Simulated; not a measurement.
The numbers below are computed, except where a source is named.
The fermium ion Fm3+, configuration [Rn] 5f11 (the NIST ground configuration).

Code: a radial shooting solver on a logarithmic mesh with Libxc functionals. Model: non-relativistic Kohn-Sham, LB94 model potential, spin-polarised, spherical densities, point nucleus; open shells are filled with parallel spins first (spin-orbit coupling, left out, can overturn this in heavy ions); relativity is left out, which matters for an element this heavy.

Energy parts (hartree):
| part | energy |
|---|---|
| kinetic | 31334.3658 |
| electron-nucleus | -74218.2026 |
| Hartree | 12097.5279 |
(The LB94 potential has no energy functional, so no total or exchange-correlation energy is given.)

Orbitals (lengths in bohr, moments of r in powers of bohr; r(max) is where P^2 peaks):
orbital,occ.,eigenvalue (hartree),r(max),<1/r>,<r^4>
1s up,1,-4400.340,0.01004,99.48,2.333e-07
1s down,1,-4400.340,0.01004,99.48,2.333e-07
2s up,1,-777.8012,0.05415,23.68,0.00003598
2s down,1,-777.8022,0.05415,23.68,0.00003598
2p up,3,-755.0566,0.04185,23.75,0.00002216
2p down,3,-755.0574,0.04185,23.75,0.00002216
3s up,1,-202.5495,0.1456,9.396,0.001125
3s down,1,-202.5385,0.1456,9.396,0.001125
3p up,3,-191.1209,0.1361,9.371,0.0009666
3p down,3,-191.1117,0.1361,9.372,0.0009664
3d up,5,-169.6788,0.1056,9.336,0.0006053
3d down,5,-169.6739,0.1056,9.336,0.0006052
4s up,1,-54.34898,0.3145,4.318,0.02045
4s down,1,-54.34499,0.3145,4.317,0.02046
4p up,3,-48.88943,0.3104,4.250,0.02063
4p down,3,-48.88472,0.3105,4.249,0.02064
4d up,5,-38.64868,0.2968,4.118,0.02043
4d down,5,-38.64178,0.2968,4.117,0.02044
4f up,7,-24.33047,0.2469,3.917,0.01838
4f down,7,-24.31905,0.2470,3.917,0.01839
5s up,1,-12.78731,0.6314,2.060,0.3333
5s down,1,-12.76007,0.6311,2.063,0.3319
5p up,3,-10.56561,0.6466,1.973,0.3921
5p down,3,-10.53578,0.6461,1.976,0.3902
5d up,5,-6.61559,0.6828,1.777,0.5919
5d down,5,-6.58014,0.6822,1.781,0.5880
5f up,7,-1.92813,0.7903,1.335,2.461
5f down,4,-1.88288,0.7882,1.338,2.487
6s up,1,-2.74249,1.342,0.8776,8.420
6s down,1,-2.69491,1.344,0.8731,8.617
6p up,3,-2.10758,1.464,0.7811,13.35
6p down,3,-2.06627,1.470,0.7745,13.82
6d up,0,-1.19528,1.891,0.5703,45.05
6d down,0,-1.17147,1.916,0.5609,47.67
7s up,0,-1.01424,3.020,0.3970,174.6
7s down,0,-1.00512,3.039,0.3950,179.1

The highest occupied level is 5f down at -51.236 eV. The spin density at the nucleus is -0.156 e/bohr^3 (1s 0.001, 2s 0.025, 3s -0.901, 4s 1.423, 5s -2.150, 6s 1.445). Summed over all electrons, <r^2> = 50.14 bohr^2, which gives a Langevin (diamagnetic) susceptibility term of -39.7 x 10^-6 cm^3/mol. Spin moment in Bohr magnetons: 3. For comparison, the ionisation energy in NIST's Atomic Spectra Database is 39.3 eV (semi-empirical). In exact Kohn-Sham theory the highest level is minus the ionisation energy, but local and semilocal functionals leave it too shallow, through self-interaction and a potential that decays too fast; potentials with the right tail come closer. The electron density at the nucleus is 7.24e+05 e/bohr^3.

The calculation behind this took 0.29 s (wall time) on one thread (processor not recorded).
